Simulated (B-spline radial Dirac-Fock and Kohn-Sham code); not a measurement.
**Scattering functions of Am⁸⁹⁺**

System: americium as Am⁸⁹⁺ in the configuration 1s2 2s2 2p2.

The run's input, task.json:

```json
{"items": [{
  "Z": 95,
  "q": 89,
  "cfg": [[1, 0, 2], [2, 0, 2], [2, 1, 2]],
  "A": 243,
  "rrms": 5.9048,
  "do": ["scatter"],
  "s": [0.0, 0.05, 0.06, 0.07, 0.09, 0.11, 0.14, 0.17, 0.21, 0.26, 0.32, 0.4, 0.49, 0.61, 0.75, 0.93, 1.15, 1.42, 1.75, 2.16, 2.67, 3.3, 4.09],
  "pz": [0, 0.1, 0.2, 0.3, 0.4, 0.5, 0.6, 0.8, 1.0, 1.2, 1.4, 1.6, 1.8, 2.0, 2.5, 3.0, 4.0, 5.0, 7.0, 10.0, 15.0, 20.0, 30.0, 40.0, 60.0, 100.0],
  "hv_scatter": [1000, 2000, 5000, 10000, 17479.3, 30000, 500000, 1000000]
}]}
```

Run with: `python xray_run.py task.json out`

Model: Dirac-Fock orbitals of the configuration average with a finite nucleus. Program: an atomic code on a B-spline grid. f₀ is the Fourier transform of the spherical electron density, S the Waller-Hartree incoherent function, and s = sin θ/λ. The electron scattering factor follows from the Mott-Bethe formula f_e = 0.023934 Å⁻¹·(Z − f₀)/s².

```tsv
s (Å⁻¹)	f₀	S	f_e (Å)
0	6.000	0.000	–
0.05	6.000	0.000	852.053
0.06	6.000	0.001	591.704
0.07	6.000	0.001	434.722
0.09	5.999	0.001	262.981
0.11	5.999	0.002	176.046
0.14	5.998	0.003	108.682
0.17	5.997	0.004	73.709
0.21	5.996	0.006	48.304
0.26	5.994	0.010	31.513
0.32	5.990	0.014	20.804
0.4	5.985	0.023	13.316
0.49	5.977	0.034	8.874
0.61	5.965	0.052	5.727
0.75	5.947	0.079	3.789
0.93	5.919	0.120	2.465
1.15	5.876	0.182	1.613
1.42	5.813	0.274	1.059
1.75	5.720	0.409	0.698
2.16	5.581	0.605	0.459
2.67	5.379	0.884	0.301
3.3	5.092	1.265	0.198
4.09	4.695	1.766	0.129
```

f₀ starts at the number of electrons, 6. The sum of ⟨r²⟩ over the electrons is 0.01289 bohr². For an ion f_e diverges as s goes to zero, because of the net charge.

Values without a named source are computed, but for edge energies of neutral atoms, which are taken from tables.
